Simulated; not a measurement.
Born–Oppenheimer molecular dynamics of F$_{2}$GeH$_{2}$O (6 atoms, charge 0, multiplicity 1). It starts at the highest image of a converged band. Of that band: Neighbouring images differ by up to 3.3 eV, so the band resolves the path poorly. A vibrational analysis at the climbing image gives one clearly imaginary mode, 1951i cm⁻¹: a first-order saddle point.

The calculation used RHF/def2-SVP.

- ensemble: NVE (velocity Verlet)
- time step: 0.5 fs
- steps asked: 200
- starting velocities drawn for: 100 K
- seed: 5301

First frame:

```xyz
6
Properties=species:S:1:pos:R:3
Ge -0.181 0.058 0.353
H 0.866 -0.079 1.596
O 1.699 -0.090 0.486
H 2.236 -0.809 0.163
F -0.529 1.298 -0.772
F -0.630 -1.330 -0.550
```

(1) What does the run give?

(2) What happens to the structure?

(3) How do temperature and energy run in time?

Results:

(1) All steps were run.

```yaml
steps_done: 200
time_covered: 100 fs
mean_temperature_over_the_second_half: 2987 K
spread_of_the_potential_energy_over_the_second_half: 147.7 meV per atom
mean_potential_energy_of_the_second_half_above_the_start: -249.0 meV per atom
```

The conserved energy stayed within 0.68 meV per atom of its start (net change -0.48 meV per atom), so the integration is sound. The kinetic energy rose, since the run started high on the potential surface and went downhill. A run of 0.1 ps of so small a system gives no equilibrium averages. The orbitals stay closed-shell, which can raise the energy where a bond breaks towards radicals; this wasn't checked here.

(2) Between its relaxed ends the band would form H2–O3 and break Ge1–H2. These pairs go: H2–O3 1.39 → 2.38 Å, Ge1–H2 1.63 → 1.55 Å. In the last frame they stand as before the step (other bonds may differ from the relaxed reactants and products). It ends as one piece, F2GeH2O. Pairs count as bonded within 1.25 times the sum of covalent radii (0.12 Å more for H–H). This is one draw of velocities; another would differ in detail.

(3) 
```csv
time (fs),T (K),potential energy less start (eV),conserved less start (meV/atom)
0,100,0.000,0.00
8,325,-0.115,0.14
16,5421,-2.755,-0.64
24,3992,-2.014,-0.22
32,280,-0.089,0.65
40,4202,-2.122,-0.20
48,5005,-2.540,-0.54
56,302,-0.104,0.11
64,3329,-1.670,-0.09
72,4523,-2.288,-0.19
80,2114,-1.045,-0.58
88,3115,-1.561,-0.42
96,5036,-2.554,-0.36
```

Run time: 5 min on 1 thread of Arm Neoverse V1 (shared host), peak memory 0.16 GiB.
